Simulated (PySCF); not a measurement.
C6H9Cl2N.
Cartesian coordinates in Å at the PBE0-D3(BJ)/def2-SVP level; atoms count from 1:
```xyz
18
C6H9Cl2N angstrom
C     -1.109   -1.260   -0.107
C     -0.535    0.145    0.128
C     -1.462    1.191   -0.510
C     -0.470    0.395    1.576
N     -0.394    0.583    2.716
C      0.882    0.352   -0.458
C      2.023   -0.418    0.180
Cl     3.574    0.333   -0.280
Cl     2.039   -2.140   -0.280
H     -0.538   -2.034    0.419
H     -1.088   -1.490   -1.183
H     -2.153   -1.299    0.237
H     -2.476    1.118   -0.093
H     -1.520    1.015   -1.595
H     -1.091    2.213   -0.341
H      0.864    0.139   -1.538
H      1.135    1.417   -0.343
H      1.977   -0.387    1.277
```

Computed with PySCF at PBE0/pcSseg-1 and B3LYP/def2-SVPD, non-relativistic, on one gas-phase PBE0-D3(BJ)/def2-SVP geometry that isn't relaxed in the solvent. The solvent is an IEF-PCM continuum (cavity from Bondi-type radii × 1.2). Only the electrostatic response of the medium enters.

Gas phase at PBE0/pcSseg-1: HOMO -8.83 eV, LUMO -0.22 eV, dipole 3.79 D.

Q: What does the continuum do to the energy, the frontier levels and the dipole at PBE0/pcSseg-1 in chloroform and tetrahydrofuran?

A: 
```json
{"solvent": "chloroform", "ε": "4.711", "E(solvent) − E(gas) (kJ/mol)": "-23.27", "polarisation term (kJ/mol)": "-26.53", "distortion of the solute (kJ/mol)": "3.26", "HOMO (eV)": "-8.74", "LUMO (eV)": "-0.09", "dipole (D)": "4.61"}
{"solvent": "tetrahydrofuran", "ε": "7.426", "E(solvent) − E(gas) (kJ/mol)": "-26.72", "polarisation term (kJ/mol)": "-31.04", "distortion of the solute (kJ/mol)": "4.32", "HOMO (eV)": "-8.73", "LUMO (eV)": "-0.08", "dipole (D)": "4.73"}
```

The polarisation term is half the interaction of the solute with the surface charges that it induces; the rest is the cost of distorting the solute's density. The sum is the electrostatic part of solvation alone. From chloroform to tetrahydrofuran the lowering changes by a factor 1.15, Onsager's factor (ε − 1)/(2ε + 1) by 1.14 and ε itself by 1.6.

Q: Which radius a makes the point-dipole formula ΔE = −[(ε − 1)/(2ε + 1)]·μ²/a³ give the value in tetrahydrofuran, with the gas-phase dipole?

A: μ = 1.490 au and |ΔE| = 0.01018 Eh give a = 2.36 Å; the farthest nucleus lies 3.62 Å from the centroid of the nuclei, so such a sphere wouldn't even hold the nuclei. The formula assumes a rigid point dipole at the centre of a sphere.

Q: Give the dipole vector in the frame of the coordinates (D, pointing from negative to positive charge), gas and tetrahydrofuran.

A: Gas (-2.06, 0.36, -3.16), solvent (-2.54, 0.50, -3.96). Its length changes by +25 % and its direction by less than 1°.

Q: Which ESP-fitted charges (PBE0/pcSseg-1) respond most in chloroform (means over atoms taken as equivalent)?

A: 
| atoms | environment | gas (e) | solvent (e) | change |
| --- | --- | --- | --- | --- |
| N5 | nitrile nitrogen | -0.481 | -0.556 | -0.075 |
| C4 | nitrile carbon | +0.387 | +0.442 | +0.055 |
| C6 | chain CH2 carbon | -0.079 | -0.028 | +0.051 |
| Cl8/Cl9 | alkyl chlorine | -0.030 | -0.051 | -0.021 |
| C1/C3 | methyl carbon | -0.562 | -0.578 | -0.016 |
| C2 | sp3 carbon next to a nitrile | +0.247 | +0.235 | -0.012 |
| H18 | methine hydrogen | +0.283 | +0.296 | +0.013 |
| H10 (×6) | methyl hydrogen | +0.166 | +0.174 | +0.008 |

Q: How do the nuclear quadrupole coupling constants eQVzz/h respond in chloroform?

A: 
```csv
nucleus,Q (barn),gas (MHz),solvent (MHz),η gas,η solvent
14N at N5,0.02044,-4.54,-4.26,0.04,0.04
35Cl at Cl8,-0.0817,-79.48,-78.07,0.03,0.03
35Cl at Cl9,-0.0817,-78.22,-77.26,0.04,0.04
```

Gas phase at B3LYP/def2-SVPD: HOMO -8.58 eV, LUMO -0.65 eV, dipole 3.80 D.

Q: What does the continuum do to the energy, the frontier levels and the dipole at B3LYP/def2-SVPD in chloroform?

A: 
```csv
solvent,ε,E(solvent) − E(gas) (kJ/mol),polarisation term (kJ/mol),distortion of the solute (kJ/mol),HOMO (eV),LUMO (eV),dipole (D)
chloroform,4.711,-24.52,-28.22,3.70,-8.48,-0.52,4.70
```

Q: How does the static polarisability (B3LYP/def2-SVPD, frozen core, with the continuum's full static response) change?

A: 
```tsv
medium	isotropic (au)	principal values (au)	⟨r²⟩ of the electrons (bohr²)
gas	103.4	95.9, 102.9, 111.3	1858.6
chloroform	128.7	121.7, 130.1, 134.4	1860.3
```

The isotropic value in chloroform is 1.25 times the gas-phase one; no cavity-field correction is applied. ⟨r²⟩ is taken about the centre of nuclear charge.

On one thread of an Arm Neoverse N1, no GPU, shared host, this took 64 s of wall time and 1.1 GiB of memory at its peak. This is the whole shielding run at PBE0/pcSseg-1 in tetrahydrofuran, SCF included.
